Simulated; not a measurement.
Cartesian coordinates in Å:
```
C 0.3727 0.2350 1.7142
C 0.0279 0.0112 0.5771
Si -0.5694 -0.4870 -1.0499
Cl 0.9959 -0.7240 -2.3521
H 0.6836 0.4467 2.7120
H -1.5107 0.5181 -1.6013
```

The species carries charge 0 and has multiplicity 2.

List the r2SCAN/def2-TZVPP orbital energies in eV. (An estimate is asked.)

The calculation gave: α occupied: -2753.59, -1792.55, -273.85, -273.35, -254.97, -193.52, -193.39, -193.36, -142.86, -97.81, -97.74, -97.67, -21.76, -20.01, -15.22, -13.63, -10.92, -10.27, -9.12, -8.39, -8.02, -7.77, -5.62. α empty: -1.60, -0.93, 0.70, 0.94, 1.73, 2.46, 3.31, 3.87. β occupied: -2753.56, -1792.45, -273.77, -273.37, -254.96, -193.49, -193.35, -193.35, -142.78, -97.67, -97.60, -97.56, -21.65, -19.91, -14.97, -13.37, -10.80, -10.09, -8.81, -8.31, -7.79, -7.73. β empty: -3.33, -1.36, -0.33, 1.23, 1.32, 2.28, 2.63, 3.59. ⟨S²⟩ = 0.758.
